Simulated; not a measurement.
The cerium ion Ce47+, configuration [Ne] 3s1.

Calculated with a radial shooting solver on a logarithmic mesh with Libxc functionals: Dirac Kohn-Sham, PBE, spin-unpolarised, spherical densities, finite nucleus; Fermi nuclear charge, rms radius 4.8771 fm.

Energy parts (hartree):
part                       energy
total                  -6642.7556
kinetic                 7233.2853
electron-nucleus      -14425.5028
Hartree                  654.3310
exchange-correlation    -104.8691

Orbitals (lengths in bohr, moments of r in powers of bohr):
| orbital | occ. | eigenvalue (hartree) | <1/r> | <r^4> | small-component weight |
|---|---|---|---|---|---|
| 1s1/2 | 2 | -1600.739 | 63.38 | 1.767e-06 | 4.61e-02 |
| 2s1/2 | 2 | -351.2248 | 15.22 | 0.0002661 | 1.04e-02 |
| 2p1/2 | 2 | -339.8568 | 15.15 | 0.0001650 | 1.03e-02 |
| 2p3/2 | 4 | -322.7871 | 13.74 | 0.0002033 | 9.76e-03 |
| 3s1/2 | 1 | -144.2568 | 6.245 | 0.007009 | 4.09e-03 |
| 3p1/2 | 0 | -140.3391 | 6.184 | 0.005965 | 4.04e-03 |
| 3p3/2 | 0 | -135.8142 | 5.806 | 0.006811 | 3.89e-03 |
| 3d3/2 | 0 | -130.6785 | 5.675 | 0.004061 | 3.73e-03 |
| 3d5/2 | 0 | -129.5673 | 5.578 | 0.004234 | 3.69e-03 |
| 4s1/2 | 0 | -77.98645 | 3.377 | 0.07352 | 2.19e-03 |
| 4f5/2 | 0 | -70.92928 | 3.038 | 0.03478 | 1.94e-03 |
| 4f7/2 | 0 | -70.73664 | 3.022 | 0.03529 | 1.93e-03 |

The highest occupied level is 3s1/2 at -3925.4 eV. Summed over all electrons, <r^2> = 0.1553 bohr^2, which gives a Langevin (diamagnetic) susceptibility term of -0.123 x 10^-6 cm^3/mol. For comparison, the ionisation energy in NIST's Atomic Spectra Database is 3963 eV (theoretical). In exact Kohn-Sham theory the highest level is minus the ionisation energy, but local and semilocal functionals leave it too shallow, through self-interaction and a potential that decays too fast; potentials with the right tail come closer.

Beside tabulated values, note that spin-unpolarised runs miss the spin-polarisation part of the exchange energy of open shells.

Time and hardware: the calculation behind this took 0.08 s on one thread of Arm Neoverse N1. The host was shared, so the time is rough.
